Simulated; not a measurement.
Reactions of CH4BrGaO, SMILES `C[O][GaH][Br]`.

Calculated with an electronic-structure code (gas phase, PBE0-D4/def2-TZVP geometries, no zero-point term in ΔE). CCSD(T)/CBS adds triple-zeta CCSD(T) − MP2 to the extrapolated MP2 energy (def2 sets, frozen cores). This one scheme is used for every species, atoms too. For atomizations the MP2-based limit and the directly extrapolated one differ by several kJ/mol either way, and by 10 to 25 for some Ge, Se and Sn compounds, so smaller differences from it don't rank the levels. No spin–orbit coupling; open shells (•) take unrestricted orbitals. Spin–orbit coupling would lower the free atoms: a little for C, F, O; clearly for Br, Ga. Bonds to Br, Ga, Mg are less sure, by a few kJ/mol each and by 10 to 20 or more in all where they break to atoms, as the def2 sets lack core-valence functions. Scalar relativity is left out up to krypton. Each species was taken in one conformer, which may not be the lowest.

(1) Order these by ΔE at CCSD(T)/CBS, lowest first. (An estimate is asked.)
A. `C[O][GaH][Br]` + F• → `C[O][Ga][Br]`• + H–F
B. `C[O][GaH][Br]` + HCl → `[Cl][GaH][Br]` + CH₃OH
C. `C[O][GaH][Br]` + `[OH][Mg][O][SiH3]` → `C[O][Mg][O][SiH3]` + `[OH][GaH][Br]`
D. `C[O][GaH][Br]` + CH₄ → `C[O][GaH][CH3]` + HBr
E. `C[O][GaH][Br]` + H₂S → `C[O][GaH][SH]` + HBr
F. `C[O][GaH][Br]` → `[GaH2][Br]` + `C=O`
G. `C[O][GaH][Br]` → Br• + C• + Ga• + 4 H• + O•
H. `C[O][GaH][Br]` → `C[O][Ga][Br]`• + H•

Largest T1 diagnostic: 0.015, for `C=O`.

Results:

(1) A (-233.2 kJ/mol), B (-52.4 kJ/mol), C (-0.7 kJ/mol), E (+43.0 kJ/mol), D (+149.8 kJ/mol), F (+174.5 kJ/mol), H (+362.7 kJ/mol), G (+2640.3 kJ/mol).

Wall times of runs on species here (2 to 11 atoms): PBE0-D4/def2-TZVP relaxation (16 runs), 0.6 to 83 s each; PBE0-D4/def2-TZVP vibrational analysis (16 runs), 1.2 s to 2.4 min each. They ran on 2 to 4 threads of various AMD EPYC and Arm Neoverse processors (where recorded). Some hosts were shared, and the program was a development build.
